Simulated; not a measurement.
The numbers below are computed, except where a source is named.
All-electron atom: Rg I in [Rn] 5f14 6d10 7d1 (a chosen configuration; the ground configuration is not known).

Code: a radial shooting solver on a logarithmic mesh with Libxc functionals. Model: scalar-relativistic Kohn-Sham, BLYP, spin-polarised, spherical densities, finite nucleus; open shells are filled with parallel spins first (spin-orbit coupling, left out, can overturn this in heavy ions); Fermi nuclear charge, rms radius 6.05 fm (estimated from 0.836 A^(1/3) + 0.57 fm).

Energy parts (hartree):
| part | energy |
|---|---|
| total | -45782.3855 |
| kinetic | 60108.0966 |
| electron-nucleus | -121566.2552 |
| Hartree | 16348.0570 |
| exchange-correlation | -672.2839 |

Orbitals (lengths in bohr, moments of r in powers of bohr):
orbital,occ.,eigenvalue (hartree),<r^4>
1s up,1,-6890.467,6.595e-08
1s down,1,-6890.467,6.595e-08
2s up,1,-1396.324,8.078e-06
2s down,1,-1396.324,8.078e-06
2p up,3,-1056.214,9.640e-06
2p down,3,-1056.214,9.640e-06
3s up,1,-373.1581,0.0002873
3s down,1,-373.1581,0.0002873
3p up,3,-282.2982,0.0004211
3p down,3,-282.2982,0.0004211
3d up,5,-225.9872,0.0003393
3d down,5,-225.9872,0.0003393
4s up,1,-105.9009,0.005375
4s down,1,-105.9009,0.005375
4p up,3,-76.49188,0.008658
4p down,3,-76.49187,0.008658
4d up,5,-55.06385,0.01054
4d down,5,-55.06384,0.01054
4f up,7,-35.01309,0.009658
4f down,7,-35.01308,0.009658
5s up,1,-27.14180,0.07845
5s down,1,-27.14178,0.07845
5p up,3,-17.38433,0.1429
5p down,3,-17.38431,0.1429
5d up,5,-9.62593,0.2479
5d down,5,-9.62590,0.2479
5f up,7,-2.52637,0.6569
5f down,7,-2.52633,0.6569
6s up,1,-4.83584,1.427
6s down,1,-4.83575,1.427
6p up,3,-2.27385,3.797
6p down,3,-2.27370,3.797
6d up,5,-0.43646,25.90
6d down,5,-0.43632,26.05
7s up,0,-0.48958,71.47
7s down,0,-0.48955,72.19
7p up,0,-0.15216,534.8
7p down,0,-0.15398,474.7
7d up,1,-0.02390,23410

The highest occupied level is 7d up at -0.650 eV. The configuration is held as typed, so some empty levels lie below it. The spin density at the nucleus is -0.3325 e/bohr^3 (1s -0.0034, 2s -0.0312, 3s 0.0120, 4s 0.0204, 5s -0.0016, 6s -0.3288).

Run on one thread of a shared host, so times are rough (Arm Neoverse V2): 0.52 s of CPU time, 0.52 s wall, 23 iterations on 2440 mesh points.
